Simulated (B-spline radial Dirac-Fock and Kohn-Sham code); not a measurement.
**X-ray lines that fill the 2p3/2 vacancy in Ac**

System: the Ac atom in the configuration [Rn] 6d2 7s1 (not the ground configuration).

Model: independent-particle radiative and Coulomb Auger rates from relativistic LDA hole-state orbitals, with Dirac-Fock energies. Program: a radial atomic solver.

```csv
line,multipole,energy (eV),width (meV),share (%)
L3-M1,E1,10860.9,133,4.35
L3-M2,E2,11207.5,1.67,0.0548
L3-M3,E2,11947.7,1.52,0.0496
L3-M4,E1,12498.6,237,7.75
L3-M5,E1,12649.1,2080,68.1
L3-N1,E1,14594.1,33.9,1.11
L3-N4,E1,15189.4,46.2,1.51
L3-N5,E1,15224.8,422,13.8
L3-N7,E2,15562.2,2.96,0.0967
L3-O1,E1,15591.5,8.39,0.274
L3-O4,E1,15785.8,8.28,0.271
L3-O5,E1,15792.0,75.6,2.47
L3-P1,E1,–,1.71,0.0558
L3-P5,E1,15872.7,1.30,0.0424
```

The listed lines hold 99.9 % of the radiative rate. A dash stands for an energy that rests on an unreliable hole state. The radiative width is 3.06 eV in the length form and 3.10 eV in the velocity form; the two differ because the transition energies are not eigenvalue differences of the potential that gave the orbitals.

Values without a named source are computed, but for edge energies of neutral atoms, which are taken from tables.
